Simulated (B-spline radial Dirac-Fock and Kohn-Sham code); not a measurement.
# Lr⁵¹⁺: scattering cross sections and density moments

System: lawrencium as Lr⁵¹⁺, configuration [Kr] 4d10 4f6.

Input of the calculation (task.json; shells as n, l, electrons):

```json
{"items": [{
  "Z": 103,
  "q": 51,
  "cfg": [[1, 0, 2], [2, 0, 2], [2, 1, 6], [3, 0, 2], [3, 1, 6], [3, 2, 10], [4, 0, 2], [4, 1, 6], [4, 2, 10], [4, 3, 6]],
  "A": 266,
  "rrms": 5.9465,
  "do": ["scatter"],
  "s": [0.0, 0.05, 0.1, 0.15, 0.2, 0.25, 0.3, 0.35, 0.4, 0.45, 0.5, 0.6, 0.7, 0.8, 0.9, 1.0, 1.1, 1.2, 1.4, 1.6, 1.8, 2.0, 2.5, 3.0, 3.5, 4.0, 5.0, 6.0],
  "pz": [0, 0.1, 0.2, 0.3, 0.4, 0.5, 0.6, 0.8, 1.0, 1.2, 1.4, 1.6, 1.8, 2.0, 2.5, 3.0, 4.0, 5.0, 7.0, 10.0, 15.0, 20.0, 30.0, 40.0, 60.0, 100.0],
  "hv_scatter": [1000, 8047.8, 10000, 17479.3, 20000, 30000, 100000, 1000000]
}]}
```

Command: `python xray_run.py task.json out`

These are calculated numbers from a radial finite-basis atomic code; the model is Dirac-Fock orbitals of the configuration average with a finite nucleus.

```
Sum of ⟨r⟩                          : 9.100 bohr
Sum of ⟨r²⟩                         : 2.351 bohr²
Sum of ⟨1/r⟩                        : 887.76 per bohr
Langevin diamagnetic susceptibility : -1.86 × 10⁻⁶ cm³/mol
Lamb shielding (α²/3)Σ⟨1/r⟩         : 15760 ppm
```

Coherent scattering is the Thomson cross section weighted by f₀², without anomalous dispersion; incoherent scattering is Klein-Nishina weighted by S. The Lamb formula is the non-relativistic shielding expression. Electron correlation is left out. A dash stands where the photon energy is too low for the impulse approximation behind that column.

| hν (keV) | coherent (b) | incoherent (b) | incoherent per electron (b) |
| --- | --- | --- | --- |
| 1 | 1795 | – | – |
| 8.0478 | 1574 | – | – |
| 10 | 1472 | – | – |
| 17.4793 | 1063 | – | – |
| 20 | 943.9 | 6.253 | 0.120 |
| 30 | 609.7 | 9.518 | 0.183 |
| 100 | 113.4 | 17.48 | 0.336 |
| 1000 | 1.888 | 10.69 | 0.206 |

Incoherent scattering overtakes coherent scattering between 100 and 1000 keV.
